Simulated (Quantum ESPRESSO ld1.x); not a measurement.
Values are calculated unless marked as measured or tabulated.
Question: All-electron atom: neutral francium in [Rn] 7s1. Code: ld1.x of Quantum ESPRESSO 7.5. Model: scalar-relativistic Kohn-Sham, LDA (Slater exchange, VWN5 correlation), spin-polarised, spherical densities, point nucleus; open shells are filled with parallel spins first. Some entries of the table are withheld. Estimate them.

| orbital | occ. | eigenvalue (eV) | <r^2> (bohr^2) |
|---|---|---|---|
| 1s up | 1 | -101343 | 0.0003054 |
| 1s down | 1 | -101343 | 0.0003054 |
| 2s up | 1 | -18540.7 | 0.004599 |
| 2s down | 1 | -18540.7 | 0.004599 |
| 2p up | 3 | -15671.7 | 0.004007 |
| 2p down | 3 | -15671.7 | 0.004007 |
| 3s up | 1 | -4573.03 | 0.02950 |
| 3s down | 1 | -4573.03 | 0.02950 |
| 3p up | 3 | -3764.95 | 0.03105 |
| 3p down | 3 | -3764.94 | 0.03105 |
| 3d up | 5 | -3003.86 | 0.02576 |
| 3d down | 5 | -3003.85 | 0.02576 |
| 4s up | 1 | -1105.50 | 0.1384 |
| 4s down | 1 | -1105.50 | 0.1384 |
| 4p up | 3 | -841.080 | 0.1600 |
| 4p down | 3 | -841.077 | 0.1600 |
| 4d up | 5 | -555.111 | 0.1767 |
| 4d down | 5 | -555.107 | 0.1766 |
| 4f up | 7 | -244.453 | 0.1864 |
| 4f down | 7 | -244.450 | 0.1864 |
| 5s up | 1 | -221.891 | 0.6277 |
| 5s down | 1 | -221.884 | 0.6277 |
| 5p up | 3 | -143.532 | 0.8070 |
| 5p down | 3 | -143.522 | 0.8070 |
| 5d up | 5 | -57.6705 | 1.223 |
| 5d down | 5 | -57.6562 | 1.223 |
| 6s up | 1 | -28.6741 | 3.470 |
| 6s down | 1 | -28.6455 | 3.462 |
| 6p up | 3 | -12.3421 | 5.849 |
| 6p down | 3 | -12.2565 | 5.764 |
| 7s up | 1 | (1) | 32.19 |
| 7s down | 0 | (2) | 34.25 |
| 7p up | 0 | -0.7421 | (3) |
| 7p down | 0 | -0.4754 | (4) |
| 6d up | 0 | -0.4281 | (5) |
| 6d down | 0 | -0.1070 | (6) |

Answer: 
(1) 7s up eigenvalue (eV): -2.4993
(2) 7s down eigenvalue (eV): -2.0557
(3) 7p up <r^2> (bohr^2): 70.86
(4) 7p down <r^2> (bohr^2): 87.82
(5) 6d up <r^2> (bohr^2): 48.19
(6) 6d down <r^2> (bohr^2): 73.84

The calculation behind this took 1.1 s of wall time on one thread (processor not recorded).
